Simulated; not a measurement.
A trace of molecular dynamics of a periodic cell of 16 atoms, N (contents 8 N2, density as packed 0.80 g/cm³ with natural masses).

Level of theory: DFT LDA, scalar-relativistic, plane waves, PAW. Settings: cutoff 420 eV, k mesh 1x1x1, fermi-dirac smearing 0.05 eV, no spin polarisation.

| Item | Value |
| --- | --- |
| ensemble | NVT, Nosé–Hoover chain |
| set temperature | 300 K |
| thermostat | time constant 100 fs, chain length 3 |
| seed | 861916 |

```json
{"time (fs)": "0.0", "T (K)": "300", "potential energy less start (eV)": "0.000", "conserved less start (meV/atom)": "0.00"}
{"time (fs)": "30.0", "T (K)": "1898", "potential energy less start (eV)": "984.046", "conserved less start (meV/atom)": "102962842.68"}
{"time (fs)": "60.0", "T (K)": "1233", "potential energy less start (eV)": "54.583", "conserved less start (meV/atom)": "126610505.79"}
{"time (fs)": "90.0", "T (K)": "1191", "potential energy less start (eV)": "223.583", "conserved less start (meV/atom)": "155462876.80"}
{"time (fs)": "120.0", "T (K)": "634", "potential energy less start (eV)": "75.298", "conserved less start (meV/atom)": "176841506.04"}
{"time (fs)": "150.0", "T (K)": "496", "potential energy less start (eV)": "666.079", "conserved less start (meV/atom)": "198564216.99"}
{"time (fs)": "180.0", "T (K)": "311", "potential energy less start (eV)": "45.968", "conserved less start (meV/atom)": "257724239.20"}
{"time (fs)": "210.0", "T (K)": "251", "potential energy less start (eV)": "486.897", "conserved less start (meV/atom)": "277462392.47"}
{"time (fs)": "240.0", "T (K)": "436", "potential energy less start (eV)": "86.093", "conserved less start (meV/atom)": "290821751.41"}
{"time (fs)": "270.0", "T (K)": "244", "potential energy less start (eV)": "75.031", "conserved less start (meV/atom)": "300343767.31"}
{"time (fs)": "300.0", "T (K)": "337", "potential energy less start (eV)": "292.897", "conserved less start (meV/atom)": "316660974.84"}
{"time (fs)": "330.0", "T (K)": "455", "potential energy less start (eV)": "273.666", "conserved less start (meV/atom)": "320417540.18"}
{"time (fs)": "360.0", "T (K)": "132", "potential energy less start (eV)": "402.600", "conserved less start (meV/atom)": "353467650.56"}
{"time (fs)": "390.0", "T (K)": "1086", "potential energy less start (eV)": "67.603", "conserved less start (meV/atom)": "359587231.52"}
{"time (fs)": "420.0", "T (K)": "640", "potential energy less start (eV)": "169.067", "conserved less start (meV/atom)": "363050292.38"}
{"time (fs)": "450.0", "T (K)": "106", "potential energy less start (eV)": "543.294", "conserved less start (meV/atom)": "404119954.36"}
{"time (fs)": "480.0", "T (K)": "128", "potential energy less start (eV)": "70.687", "conserved less start (meV/atom)": "424781199.42"}
{"time (fs)": "510.0", "T (K)": "174", "potential energy less start (eV)": "243.096", "conserved less start (meV/atom)": "430519424.14"}
{"time (fs)": "540.0", "T (K)": "144", "potential energy less start (eV)": "48.555", "conserved less start (meV/atom)": "439020513.19"}
{"time (fs)": "570.0", "T (K)": "66", "potential energy less start (eV)": "718.319", "conserved less start (meV/atom)": "461383184.13"}
{"time (fs)": "600.0", "T (K)": "1246", "potential energy less start (eV)": "59.620", "conserved less start (meV/atom)": "481099650.88"}
{"time (fs)": "630.0", "T (K)": "289", "potential energy less start (eV)": "192.757", "conserved less start (meV/atom)": "483285354.82"}
{"time (fs)": "660.0", "T (K)": "57", "potential energy less start (eV)": "756.706", "conserved less start (meV/atom)": "505472521.08"}
{"time (fs)": "690.0", "T (K)": "255", "potential energy less start (eV)": "54.585", "conserved less start (meV/atom)": "517144381.44"}
{"time (fs)": "720.0", "T (K)": "41", "potential energy less start (eV)": "53.122", "conserved less start (meV/atom)": "535203402.02"}
{"time (fs)": "750.0", "T (K)": "47", "potential energy less start (eV)": "59.502", "conserved less start (meV/atom)": "554698546.05"}
{"time (fs)": "780.0", "T (K)": "1422", "potential energy less start (eV)": "49.353", "conserved less start (meV/atom)": "565053175.50"}
{"time (fs)": "810.0", "T (K)": "249", "potential energy less start (eV)": "189.936", "conserved less start (meV/atom)": "583571214.05"}
{"time (fs)": "840.0", "T (K)": "3001", "potential energy less start (eV)": "75.282", "conserved less start (meV/atom)": "584638710.03"}
{"time (fs)": "870.0", "T (K)": "462", "potential energy less start (eV)": "64.884", "conserved less start (meV/atom)": "588376480.71"}
{"time (fs)": "900.0", "T (K)": "1267", "potential energy less start (eV)": "116.837", "conserved less start (meV/atom)": "590237915.15"}
```

**Question.** Is this trajectory sound?

**Answer.** The conserved energy changed by up to 5.9e+08 meV per atom, so the integration failed: the time step of 10 fs is too long for the fastest motions that this run met, and the later frames carry no physical meaning.

Run time: 7.7 min on 1 thread of Arm Neoverse V2, with other jobs on the host, peak memory 0.37 GiB.
